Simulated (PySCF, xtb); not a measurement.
B(Me)2(OH)(NH3) (C2H10BNO), SMILES CB(C)O.N (of its parts, which are bonded in the computed structure), neutral, multiplicity 1.

GFN2-xTB in xtb at its own geometry gives an orbital gap of 8.56 eV and a dipole moment of 5.08 D.

Coordinates come from a PBE0-D3(BJ)/def2-SVP optimisation. The structure was generated by enumeration; whether it is a known compound was not checked. Other conformers were not sampled.

**Question.** What does PBE/def2-TZVP (PySCF) give? (Estimate from the structure and the level; the computed values follow.)

**Answer.** gap 5.00 eV (levels -5.67 and -0.67 eV), dipole 4.41 D.
